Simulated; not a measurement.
Values are calculated unless marked as measured or tabulated.
All-electron atom: the xenon ion Xe11+ in [Ar] 3d10 4s2 4p5 4d8 (not the ground configuration).

Code: a radial shooting solver on a logarithmic mesh with Libxc functionals. Model: scalar-relativistic Kohn-Sham, LDA (Slater exchange, Perdew-Wang correlation), spin-polarised, spherical densities, finite nucleus; open shells are filled with parallel spins first (spin-orbit coupling, left out, can overturn this in heavy ions); Fermi nuclear charge, rms radius 4.7859 fm.

Energy parts (Ry):
part                        energy
total                 -14799.20909
kinetic                15562.01225
electron-nucleus      -35183.87954
Hartree                 5169.50847
exchange-correlation    -346.85027

Orbitals (lengths in bohr, moments of r in powers of bohr; <r^-3> diverges for s and p1/2):
orbital  occ.  eigenvalue (Ry)      <r^2>  <r^-3>      <r^4>  <1/r>
1s up       1        -2539.060  0.0009653       -  2.441e-06  58.05
1s down     1        -2539.027  0.0009653       -  2.441e-06  58.05
2s up       1        -408.2351    0.01551       -  0.0004129  13.32
2s down     1        -408.1522    0.01551       -  0.0004129  13.32
2p up       3        -368.1381    0.01228    6166  0.0002986  12.73
2p down     3        -368.0599    0.01228    6167  0.0002986  12.73
3s up       1        -95.38354     0.1073       -    0.01746  4.793
3s down     1        -95.30983     0.1072       -    0.01742  4.794
3p up       3        -82.42621     0.1072    1194    0.01824  4.558
3p down     3        -82.34672     0.1071    1194    0.01818  4.559
3d up       5        -63.18265    0.09277   164.9    0.01561  4.320
3d down     5        -63.09055    0.09266   164.9    0.01555  4.321
4s up       1        -28.72814     0.5489       -     0.4331  2.012
4s down     1        -28.44674     0.5498       -     0.4353  2.011
4p up       3        -24.47617     0.6126   261.9     0.5504  1.869
4p down     2        -24.19959     0.6147   261.3     0.5554  1.866
4d up       5        -18.17844     0.7344   30.59     0.8334  1.649
4d down     3        -17.91628     0.7402   30.41     0.8498  1.644

The highest occupied level is 4d down at -243.76 eV. The density falls to 0.001 e/bohr^3 at r = 2.03 bohr.

Cost: the run behind this took 0.37 s on one thread (processor not recorded).
